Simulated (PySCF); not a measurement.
## A survey of ²⁹Si NMR shifts

PySCF 2.14.0 with density-fitted response routines calculation with shielding tensors at PBE0/pcSseg-1 (GIAO) and geometry: GFN2-xTB; rapidly exchanging positions averaged, no solvent model, single conformer, no relativistic terms.

Shieldings were converted by a linear fit to measured shifts: ²⁹Si (scatter 8.9 ppm rms, 25.8 ppm with the 6 outliers that the fit left out vs TMS, solution or neat liquid). Occasional misses reach two or three times the rms, and more in compound classes unlike the fitted ones.

Task: Give the ²⁹Si shifts of `N[SiH2]C1CCC1`, `CCC/C=N/[SiH3]`.

Result: 
```csv
compound,environment,δ (ppm)
N[SiH2]C1CCC1,"silicon bonded to C, N, 2 H",-32.0
CCC/C=N/[SiH3],"silicon bonded to N, 3 H",-57.5
```

Task: Match the shifts -15.2, -32.0, -43.5, -59.9 ppm to `C=CN([SiH3])CC`, `CC(C)[Si@H](C)CC(N)=O`, `N[SiH2]C1CCC1`, `C=Cc1cnc(Cl)n1[SiH3]`.

Result: -15.2: CC(C)[Si@H](C)CC(N)=O (silicon bonded to 3 C, H); -32.0: N[SiH2]C1CCC1 (silicon bonded to C, N, 2 H); -43.5: C=CN([SiH3])CC (silicon bonded to N, 3 H); -59.9: C=Cc1cnc(Cl)n1[SiH3] (silicon bonded to N, 3 H).

Timing: 6 timed runs behind this (PBE0/pcSseg-1 NMR shielding; inputs of 16 to 24 atoms) took 16 to 98 s of wall time each (median 46 s), on one thread of Arm Neoverse N1 or Arm Neoverse V1 (where recorded). Some hosts were shared, so the times are rough.
